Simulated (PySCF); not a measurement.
## Db⁹⁵⁺ (dubnium, charge +95): Hartree-Fock from Schrödinger to Dirac-Coulomb-Breit

Occupied: 1s1/2, 2s1/2, 2p1/2, 2p3/2. Hartree-Fock calculated with PySCF 2.14 in an even-tempered Gaussian basis (15 s from 34 bohr⁻², ratio 2.7; 14 p from 41 bohr⁻², ratio 2.7), Gaussian nucleus throughout. NR is non-relativistic, sf-X2C the spin-free one-electron X2C Hamiltonian, X2C adds the bare one-electron spin-orbit term, X2C-SNSO screens it by Boettger's factors, DC is four-component Dirac-Coulomb, and the Gaunt and Breit terms are added at first order (total energies over the DC spinors, levels after relaxing the spinors in that mean field). QED terms are absent. Levels marked empty are virtual spinors of this ion.

| level (eV) | NR | sf-X2C | X2C | X2C-SNSO |
| --- | --- | --- | --- | --- |
| 1s1/2 | -143213.4 | -172947.4 | -172797.4 | -172804.3 |
| 2s1/2 | -33496.8 | -42484.0 | -42445.4 | -42447.1 |
| 2p1/2 | -32944.7 | -35664.9 | -41770.0 | -41597.1 |
| 2p3/2 | -32944.7 | -35664.9 | -33795.7 | -33827.8 |
| 3s1/2 (empty) | -14231.4 | -17125.6 | -17118.4 | -17118.8 |
| 3p1/2 (empty) | -14056.4 | -15194.9 | -16875.5 | -16829.6 |
| 3p3/2 (empty) | -14056.4 | -15194.9 | -14656.8 | -14666.1 |

**Question.** Where do the four-component calculations put these levels?

**Answer.** 1s1/2: DC -173133.1, DC+Gaunt -172345.9, DC+Breit -172393.4; 2s1/2: DC -42509.3, DC+Gaunt -42409.6, DC+Breit -42418.0; 2p1/2: DC -41671.9, DC+Gaunt -41500.0, DC+Breit -41513.2; 2p3/2: DC -33860.1, DC+Gaunt -33767.6, DC+Breit -33781.5; 3s1/2 (empty): DC -17133.9, DC+Gaunt -17106.6, DC+Breit -17110.2; 3p1/2 (empty): DC -16849.8, DC+Gaunt -16805.4, DC+Breit -16810.4; 3p3/2 (empty): DC -14673.3, DC+Gaunt -14648.6, DC+Breit -14653.7 (eV).

| Hamiltonian | E (hartree) | E − E(DC) (hartree) | CPU seconds |
| --- | --- | --- | --- |
| NR | -21141.7748 | 3853.2812 | 0.4 |
| sf-X2C | -24799.6059 | 195.4500 | 0.32 |
| X2C | -24978.7703 | 16.2856 | 0.32 |
| X2C-SNSO | -24970.5411 | 24.5149 | 0.32 |
| DC | -24995.0560 | 0.0000 | 16 |
| DC+Gaunt | -24947.5541 | 47.5019 | 27 |
| DC+Breit | -24951.3345 | 43.7214 | 73 |

Weight of the small component: 1s1/2 0.175, 2s1/2 0.0433, 2p1/2 0.0435, 2p3/2 0.0349, 3s1/2 0.0172, 3p1/2 0.0171, 3p3/2 0.0148.

Koopmans' value for the highest occupied level at DC+Breit: 33781.5 eV, against an ionisation energy of 33800 ± 400 eV (theoretical estimate listed by NIST; NIST Atomic Spectra Database, ionization energies); the former lacks relaxation, correlation, QED and recoil.

The whole ladder took 120 s of wall time on 1 thread of Neoverse-N1 (shared host), launched as `OMP_NUM_THREADS=1 python relrun2.py TASK.json OUT` (a driver that calls PySCF for each Hamiltonian).
